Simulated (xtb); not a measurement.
xtb input (GFN-FF):

```bash
xtb mol.xyz --gfnff --opt tight --chrg 0 --uhf 0
```
mol.xyz:
```
2

Sn    -0.00000000    -0.00000000    -0.94972023
Se     0.00000000     0.00000000     1.39664740
```

Output:

```
           -------------------------------------------------
          |                Calculation Setup                |
           -------------------------------------------------

          ==================== Thresholds ====================
          CN  :   150.00000
          rep :   500.00000
          disp:  2500.00000
          HB1 :   250.00000
          HB2 :   450.00000

          Pauling EN used:
          Z :34  EN :  2.55
          Z :50  EN :  1.96
          electric field strengths (au): 0.000

           -------------------------------------------------
          |           Force Field Initialization            |
           -------------------------------------------------

          distances ...
          ----------------------------------------
          generating topology and atomic info file ...
          pair mat ...
          computing topology distances matrix with Floyd-Warshall algo ...
          making topology EEQ charges ...
          #fragments for EEQ constrain: 1
          ----------------------------------------
          generating topology and atomic info file ...
          pair mat ...
          computing topology distances matrix with Floyd-Warshall algo ...
          making topology EEQ charges ...
          #fragments for EEQ constrain: 1
          rings ...
          # BATM   0
          # H in HB   0

  atom   neighbors  erfCN metchar sp-hybrid imet pi  qest     coordinates
    1  Sn      1    0.98   0.01         1    0    0   0.223   -0.000000   -0.000000   -1.794711
    2  Se      1    0.98   0.00         1    0    0  -0.223    0.000000    0.000000    2.639281

          #atoms :   2
          #bonds :   1
          #angl  :   0
          #tors  :   0
          #nmol  :   1
          #optfrag :   1
           -------------------------------------------------
          |                   G F N - F F                   |
          |          A general generic force-field          |
          |                  Version 1.0.3                  |
           -------------------------------------------------
          Number of HB bonds (bound hydrogen)     0
          Number of HB bonds (unbound hydrogen)   0
          Number of XB bonds                      0

 E+G (total)                   0 d,  0 h,  0 min,  0.000 sec
 distance/D3 list               ...        0 min,  0.000 sec (  0.928%)
 non bonded repulsion           ...        0 min,  0.000 sec ( 12.250%)
 dCN                            ...        0 min,  0.000 sec (  2.233%)
[...]

........................................................................
.............................. CYCLE    6 ..............................
........................................................................
     iter. time                 ...        0 min,  0.000 sec
 * total energy  :    -0.0677551 Eh     change       -0.5095087E-06 Eh
   gradient norm :     0.0000030 Eh/α   predicted    -0.3374998E-06 ( -33.76%)
   displ. norm   :     0.0000100 α      lambda        0.3266816E-08
   maximum displ.:     0.0000100 α      in ANC's #1, #1, #1, ...

   *** GEOMETRY OPTIMIZATION CONVERGED AFTER 6 ITERATIONS ***

------------------------------------------------------------------------
 total energy gain   :        -0.0004610 Eh       -0.2893 kcal/mol
 total RMSD          :         0.0378238 a0        0.0200 Å
 total power (kW/mol):        -0.2017382 (step)-1006.2385 (real)
------------------------------------------------------------------------

 ANCopt (total)                0 d,  0 h,  0 min,  0.001 sec
 optimizer setup                ...        0 min,  0.000 sec ( 14.444%)
 model hessian                  ...        0 min,  0.000 sec (  3.625%)
 ANC generation                 ...        0 min,  0.000 sec ( 13.926%)
 coordinate transformation      ...        0 min,  0.000 sec (  2.746%)
 single point calculation       ...        0 min,  0.000 sec ( 13.147%)
 optimization log               ...        0 min,  0.000 sec ( 15.435%)
 hessian update                 ...        0 min,  0.000 sec (  1.100%)
 rational function              ...        0 min,  0.000 sec ( 13.860%)

================
 final structure:
================
2
 xtb: 6.7.1
Sn           0.00000000000000        0.00000000000000       -0.96973573418303
Se           0.00000000000000       -0.00000000000000        1.41666290418303
Note: The following floating-point exceptions are signalling: IEEE_UNDERFLOW_FLAG IEEE_DENORMAL
normal termination of xtb

 Bond Distances (Angstroems)
 ---------------------------
Sn1-Se2=2.3864       Se2-Sn1=2.3864
 Sn Se Rav=2.3864 sigma=0.0000  Rmin=2.3864  Rmax=2.3864     1

 selected bond angles (degree)
 --------------------

 selected dihedral angles (degree)
 ---------------------------------

           -------------------------------------------------
          |                Final Singlepoint                |
           -------------------------------------------------
         :::::::::::::::::::::::::::::::::::::::::::::::::::::
         ::                     SUMMARY                     ::
         :::::::::::::::::::::::::::::::::::::::::::::::::::::
         :: total energy              -0.067755098425 Eh    ::
         :: gradient norm              0.000003045749 Eh/a0 ::
         ::.................................................::
         :: bond energy               -0.067615908159 Eh    ::
         :: angle energy               0.000000000000 Eh    ::
         :: torsion energy             0.000000000000 Eh    ::
         :: repulsion energy           0.020120287241 Eh    ::
         :: electrostat energy        -0.019547595822 Eh    ::
         :: dispersion energy         -0.000711881684 Eh    ::
         :: HB energy                  0.000000000000 Eh    ::
         :: XB energy                  0.000000000000 Eh    ::
         :: bonded atm energy          0.000000000000 Eh    ::
         :: external energy            0.000000000000 Eh    ::
         :: add. restraining           0.000000000000 Eh    ::
         :: total charge               0.000000000000 e     ::
         :::::::::::::::::::::::::::::::::::::::::::::::::::::

           -------------------------------------------------
          |                Property Printout                |
           -------------------------------------------------

molecular dipole:
                 x           y           z       tot (Debye)
 q only:        0.000       0.000      -1.170       2.975
           -------------------------------------------------
          |                Geometry Summary                 |
           -------------------------------------------------

      molecular mass/u    :      197.6695011
   center of mass at/Å    :        0.0000000      -0.0000000      -0.0164851
  moments of inertia/u·Å² :        0.1076324E-48   0.2700461E+03   0.2700461E+03
rotational constants/cm⁻¹ :        0.1566223E+51   0.6242502E-01   0.6242502E-01

 * 1 selected distances

     #   Z          #   Z                                           value/Å
     0   0          0   0                                         0.0000000 (max)

 * 0 distinct bonds (by element types)

   Z      Z             #   av. dist./Å        max./Å        min./Å

optimized geometry written to: xtbopt.xyz

           -------------------------------------------------
          | TOTAL ENERGY               -0.067755098425 Eh   |
          | GRADIENT NORM               0.000003045749 Eh/α |
           -------------------------------------------------
########################################################################
[WARNING] Runtime exception occurred
-1- gfnff_setup: Could not read topology file.
########################################################################

------------------------------------------------------------------------
------------------------------------------------------------------------
 total:
 SCF:
 ANC optimizer:
```
